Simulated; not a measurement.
**A rate constant, worked out**

An elementary step of SiNH₅O₂, singlet (SiNH₅O₂ ([NH2][SiH]([OH])[OH]) → SiNH₃O₂ ([NH][Si]([OH])[OH]) + H₂; Si–H, N–H broken or loosened, H–H formed or tightened). The start structure is the reactant molecule, and the electronic barrier above it is 3.176 eV by CCSD(T) at an estimated basis limit (MP2 extrapolated from triple and quadruple zeta, plus CCSD(T) − MP2 in triple zeta). Computed with an electronic-structure code (basis: def2-TZVPP and def2-QZVPP); correlated methods freeze the cores. Extrapolation: Hartree–Fock as exp(−7.88 √X), correlation as X^−2.97. Harmonic wavenumbers at PBE0-D4/def2-TZVP, in cm⁻¹:

Start: 160, 170, 240, 315, 359, 371, 415, 741, 795, 826, 834, 853, 909, 954, 999, 1579, 2227, 3608, 3705, 3921, 3928.

Saddle: 979i, 250, 279, 323, 371, 399, 435, 447, 634, 815, 842, 864, 914, 975, 1059, 1209, 1840, 2309, 3700, 3896, 3905.

Problem. Work out the transition-state-theory rate constant at 600 K from these numbers alone (harmonic vibrations; rotation, path degeneracy and anharmonicity left out), and the Wigner tunnelling factor. Use 1 cm⁻¹ = 1.2398 × 10⁻⁴ eV and k_B = 8.617 × 10⁻⁵ eV/K.

Solution. Zero-point energies, half the sums: start 27909/2 cm⁻¹ = 1.7301 eV; saddle, real modes only, 25466/2 cm⁻¹ = 1.5787 eV.
Barrier with zero-point energy: 3.176 + 1.5787 − 1.7301 = 3.0246 eV.
k_BT = 0.05170 eV, so the barrier is 58.50 k_BT.
Vibrational partition functions from the zero-point level, ln q = −Σ ln(1 − exp(−hν/k_BT)): start 6.368, saddle 5.051.
k = (k_BT/h) exp(ln q‡ − ln q) exp(−E0/k_BT), with log₁₀(k_BT/h in s⁻¹) = 13.10: log₁₀ k = 13.10 + (-1.317 − 58.50)/2.3026 = -12.88, so k ≈ 1 × 10^(-13) s⁻¹.
Wigner factor: 1 + (hν‡/k_BT)²/24 = 1 + (2.35)²/24 = 1.23. A change of 1 kcal/mol (0.043 eV) in the barrier would change k by a factor of 2.3 at this temperature.

No T1 diagnostic of these runs exceeds 0.015.

Labels in which every atom is bracketed show which atoms are joined, not bond orders.

For scale, one of the runs: CCSD(T)/def2-TZVPP, 205 basis functions, launched by `dft run in.yaml --threads 4 --pin off --events-out ev --progress --plain --max-ram 9574MiB`. The run took 67 s on 4 CPU threads of an Intel Xeon (shared host), with 2.7 GiB of host memory at its peak.
